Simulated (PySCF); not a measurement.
Bonding in Os(C5H4Me)(CO)2(SiH3)

Os(C5H4Me)(CO)2(SiH3), C₈H₁₀O₂OsSi (singlet state).
Structure used (PBE0-D3(BJ)/def2-SVP), in Å, numbered top down from 1:
```xyz
22
C8H10O2OsSi angstrom
Os    -0.2491    0.1327   -0.6435
C      0.6107    0.6268    1.4361
C      1.7871    1.5050    1.7067
C     -0.7555    1.0236    1.4063
C     -1.5690   -0.1415    1.2012
C     -0.7001   -1.2640    1.1097
C      0.6421   -0.7985    1.2379
H      2.6808    1.1524    1.1739
H      2.0188    1.5107    2.7840
H      1.5889    2.5397    1.3960
H     -1.1201    2.0418    1.5349
H     -2.6558   -0.1690    1.1511
H     -1.0069   -2.2987    0.9616
H      1.5364   -1.4198    1.2270
C      1.2459    0.4616   -1.7229
O      2.1999    0.6600   -2.3361
C     -1.3336    1.1321   -1.8029
O     -2.0213    1.7632   -2.4760
Si    -0.6850   -1.7701   -2.0860
H     -2.0602   -2.3329   -1.8539
H      0.2695   -2.8979   -1.8032
H     -0.5876   -1.5023   -3.5586
```

Bond orders from the PBE0/pcSseg-1 (def2-TZVP on Os) density (PySCF). Isolated species at its PBE0-D3(BJ)/def2-SVP geometry, gas phase. Atoms past krypton carry effective core potentials; spin–orbit coupling is left out.

(1) Give the Mayer order of every bond between heavy atoms, beside its length.

Results:

(1) 
```tsv
bond	length (Å)	Mayer order
Os1–C2	2.304	0.269
Os1–C4	2.292	0.280
Os1–C5	2.285	0.326
Os1–C6	2.286	0.306
Os1–C7	2.281	0.315
Os1–C15	1.873	1.250
Os1–C17	1.876	1.245
Os1–Si19	2.427	0.781
C2–C3	1.493	1.093
C2–C4	1.423	1.249
C2–C7	1.439	1.141
C4–C5	1.436	1.165
C5–C6	1.422	1.210
C6–C7	1.426	1.198
C15–O16	1.151	2.104
C17–O18	1.151	2.110
```

By pair of heavy elements: C–Os: lowest Os1–C2 (0.269, 2.304 Å), highest Os1–C15 (1.250, 1.873 Å). C–C: lowest C2–C3 (1.093, 1.493 Å), highest C2–C4 (1.249, 1.423 Å). C–O: all 2 within 0.02 of one another (2.104 to 2.110).

Task: And the bonds to hydrogen?

Result: C–H: 0.93 to 1.00 (7 bonds); H–Si: 0.91 to 0.94 (3 bonds).

Task: Sum the orders of all bonds at each heavy atom with more than one neighbour.

Result: Os1 4.772, C2 3.752, C3 3.919, C4 3.697, C5 3.677, C6 3.686, C7 3.653, C15 3.354, C17 3.355, Si19 3.546. Orders between atoms that aren't bonded are not in these sums.

For a closed shell the Mayer order of atoms A and B is Σ (PS)μν (PS)νμ over the basis functions μ on A and ν on B, with P the density and S the overlap matrix.

The run behind these numbers computed NMR shieldings as well. The run took 1.7 min wall, 4.1 min CPU (grids of density and orbitals included) on 2 threads, AMD EPYC 7R43 (x86_64), shared host with 256 logical CPUs at a one-minute load of 175, and the process peaked at 2.4 GiB of memory.
